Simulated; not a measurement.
All-electron atom: Pa3+ in [Rn] 5f2. Calculated with a radial shooting solver on a logarithmic mesh with Libxc functionals: Dirac Kohn-Sham, SOGGA, spin-unpolarised, spherical densities, point nucleus; open shells fill j = l - 1/2 first.

Radial electron density D(r) = 4 pi r^2 rho(r):

```
   r/bohr * D(r) (the largest magnitude, 174, reaches the edge; | marks zero)
 0.002191 |                 *
 0.002551 |                    *
  0.00297 |                        *
 0.003458 |                           *
 0.004025 |                               *
 0.004686 |                                  *
 0.005455 |                                      *
 0.006351 |                                        *
 0.007393 |                                          *
 0.008607 |                                           *
  0.01002 |                                           *
  0.01166 |                                          *
  0.01358 |                                        *
  0.01581 |                                      *
   0.0184 |                                      *
   0.0216 |                                       *
  0.02514 |                                          *
  0.02927 |                                              *
  0.03407 |                                                   *
  0.03967 |                                                      *
  0.04618 |                                                      *
  0.05376 |                                                   *
  0.06259 |                                              *
  0.07286 |                                            *
  0.08482 |                                             *
  0.09875 |                                                 *
    0.115 |                                                    *
   0.1338 |                                                   *
   0.1558 |                                            *
   0.1814 |                                   *
   0.2111 |                                *
   0.2478 |                                  *
   0.2885 |                                     *
   0.3358 |                                   *
   0.3909 |                            *
   0.4551 |                   *
   0.5298 |             *
   0.6168 |           *
   0.7181 |          *
   0.8359 |        *
   0.9732 |      *
    1.133 |    *
    1.319 |   *
    1.535 |  *
    1.787 | *
    2.081 |*
    2.422 |*
    2.843 *
    3.309 *
    3.853 *
    4.485 *
    5.222 *
    6.079 *
```

D(r) has 4 maxima, at r = 0.00896, 0.0426, 0.120, 0.298 bohr, and minima at 0.0184, 0.0752, 0.213 bohr, inside which lie 2.07, 10.88, 30.21 electrons.

The run behind this took 0.3 s of wall time on one thread (processor not recorded).
